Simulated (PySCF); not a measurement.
Isomers of C4H8F3NSi, one GFN2-xTB conformer each. Single-point energies are computed at PBE0/pcSseg-1 (PySCF, gas phase, no added dispersion term), electronic only.

```
                    SMILES  GFN2-xTB relative energy (kcal/mol)
   C/C(=N\C[SiH3])C(F)(F)F                                 22.3
       C=CCN[SiH2]C(F)(F)F                                 18.6
     F/C(=C/CN[SiH3])C(F)F                                 19.0
     FC(F)(F)[Si@@H]1CCCN1                                  0.0
FC[Si@@H]1C[C@@H](C(F)F)N1                                 18.0
```

Conformers: `[CH3:1]/[C:2](=[N:3]\[CH2:4][SiH3:5])[C:6]([F:7])([F:8])[F:9]` with C2–N3–C4–Si5 98°; `[CH2:1]=[CH:2][CH2:3][NH:4][SiH2:5][C:6]([F:7])([F:8])[F:9]` with C1–C2–C3–N4 122°, C2–C3–N4–Si5 88°, C3–N4–Si5–C6 180°; `[F:1]/[C:2](=[CH:3]/[CH2:4][NH:5][SiH3:6])[CH:7]([F:8])[F:9]` with C2–C3–C4–N5 -117°, C3–C4–N5–Si6 -142°, F1–C2–C7–F8 -120°; `[F:1][C:2]([F:3])([F:4])[Si@@H:5]1[CH2:6][CH2:7][CH2:8][NH:9]1` with C2–Si5–C6–C7 -145°, Si5–C6–C7–C8 41°, C6–C7–C8–N9 -32°, C7–C8–N9–Si5 5°; `[F:1][CH2:2][Si@@H:3]1[CH2:4][C@@H:5]([CH:6]([F:7])[F:8])[NH:9]1` with F1–C2–Si3–C4 -166°, C4–C5–C6–F7 49°, C2–Si3–C4–C5 -120°, Si3–C4–C5–C6 -103°, C4–C5–N9–Si3 -16°, C2–Si3–N9–C5 130°.

What does PBE0/pcSseg-1 give for the same structures?

| SMILES | PBE0/pcSseg-1 E (Eh) | PBE0/pcSseg-1 (kcal/mol) | GFN2-xTB (kcal/mol) | point group |
| --- | --- | --- | --- | --- |
| FC(F)(F)[Si@@H]1CCCN1 | -800.33801 | 0.0 | 0.0 | C1 |
| FC[Si@@H]1C[C@@H](C(F)F)N1 | -800.29552 | 26.7 | 18.0 | C1 |
| C=CCN[SiH2]C(F)(F)F | -800.29146 | 29.2 | 18.6 | C1 |
| C/C(=N\C[SiH3])C(F)(F)F | -800.28437 | 33.7 | 22.3 | C1 |
| F/C(=C/CN[SiH3])C(F)F | -800.27228 | 41.2 | 19.0 | C1 |

Both levels put the same isomer lowest; measured from each level's own lowest isomer, the values differ by up to 22.2 kcal/mol (F/C(=C/CN[SiH3])C(F)F: 19.0 against 41.2). As drawn, the lowest has an Si–C bond, which the highest lacks; the highest has a C=C bond outside aromatic rings, which the lowest lacks.

Which frontier levels, dipoles and rotational constants go with these structures?

```json
{"SMILES": "FC(F)(F)[Si@@H]1CCCN1", "HOMO (eV, PBE0/pcSseg-1)": "-6.99", "LUMO (eV)": "0.59", "dipole (D)": "3.41", "A, B, C (MHz)": "2756, 856.0, 786.7"}
{"SMILES": "FC[Si@@H]1C[C@@H](C(F)F)N1", "HOMO (eV, PBE0/pcSseg-1)": "-7.16", "LUMO (eV)": "0.18", "dipole (D)": "2.17", "A, B, C (MHz)": "3905, 631.2, 610.8"}
{"SMILES": "C=CCN[SiH2]C(F)(F)F", "HOMO (eV, PBE0/pcSseg-1)": "-7.31", "LUMO (eV)": "-0.12", "dipole (D)": "3.18", "A, B, C (MHz)": "3180, 565.1, 553.3"}
{"SMILES": "C/C(=N\\C[SiH3])C(F)(F)F", "HOMO (eV, PBE0/pcSseg-1)": "-7.65", "LUMO (eV)": "-0.82", "dipole (D)": "3.59", "A, B, C (MHz)": "2516, 706.0, 667.2"}
{"SMILES": "F/C(=C/CN[SiH3])C(F)F", "HOMO (eV, PBE0/pcSseg-1)": "-6.99", "LUMO (eV)": "-0.62", "dipole (D)": "0.22", "A, B, C (MHz)": "2328, 600.6, 537.1"}
```

Run times: 5 timed runs behind this (PBE0/pcSseg-1 NMR shielding; inputs of 17 atoms) took 31 s to 2.5 min of wall time each (median 85 s), on one thread of various Arm Neoverse and Intel Xeon processors (where recorded). Some hosts were shared, so the times are rough.
